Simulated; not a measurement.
Isolated molecules relaxed with PBE0-D4/def2-TZVP; ΔE leaves out vibrations. CBS: MP2 limit from def2 TZ/QZ plus the TZ coupled-cluster correction, frozen cores. DFT in def2-TZVPP. Elements past krypton have def2 core potentials. For Sb outer-core shells are correlated without core-valence functions, which leaves a few kJ/mol of doubt a bond. Each species was taken in one conformer, which may not be the lowest.

`C[O][AlH][S][SiH3]` + `[SiH3][SbH][Cl]` → `[SiH3][Sb]([SiH3])[Cl]` + `C[O][AlH][SH]`  (formal exchange of groups at the Si–S bond)

Task: Is it downhill or uphill in electronic energy at CCSD(T)/CBS, and by how much? (Estimate.)

Result: The calculation gave: Uphill: ΔE = +17.6 kJ/mol.

Task: What do these levels give: PBE-D4, ωB97X-V, B2PLYP, PBE, HF/def2-TZVPP, SCS-MP2/def2-TZVPP, CCSD/def2-TZVPP, HF/def2-QZVPP, MP2/def2-QZVPP, SCS-MP2/def2-QZVPP, HF/CBS(def2), CCSD/CBS(def2)? (Estimate.)

Result: The calculation gave: PBE-D4 12.4, ωB97X-V 22.2, B2PLYP 20.1, PBE 12.9, HF/def2-TZVPP 29.9, SCS-MP2/def2-TZVPP 22.4, CCSD/def2-TZVPP 21.3, HF/def2-QZVPP 30.5, MP2/def2-QZVPP 18.5, SCS-MP2/def2-QZVPP 21.5, HF/CBS(def2) 30.5, CCSD/CBS(def2) 18.9 kJ/mol.

Largest T1 diagnostic among the species: 0.013.

In def2-TZVPP, CCSD(T) changes the Hartree–Fock value by −9.9 kJ/mol (the triples alone add −1.3 kJ/mol) and MP2 changes it by −10.2 kJ/mol. From PBE to PBE0 (25 % exact exchange), in def2-TZVPP and without D4, ΔE moves by +3.7 kJ/mol.

Wall times of runs on species here (7 to 12 atoms): PBE-D4/def2-TZVPP single point (4 runs), 0.85 to 3.3 s each; wB97X-V/def2-TZVPP single point (4 runs), 2.4 to 13 s each; PBE0-D4/def2-TZVP relaxation (4 runs), 8 to 78 s each; CCSD(T)/def2-TZVPP single point (4 runs), 17 s to 4.7 min each. They ran on 2 to 4 threads of AMD EPYC 9R45 or Arm Neoverse V1 (where recorded). Some hosts were shared, and the program was a development build.
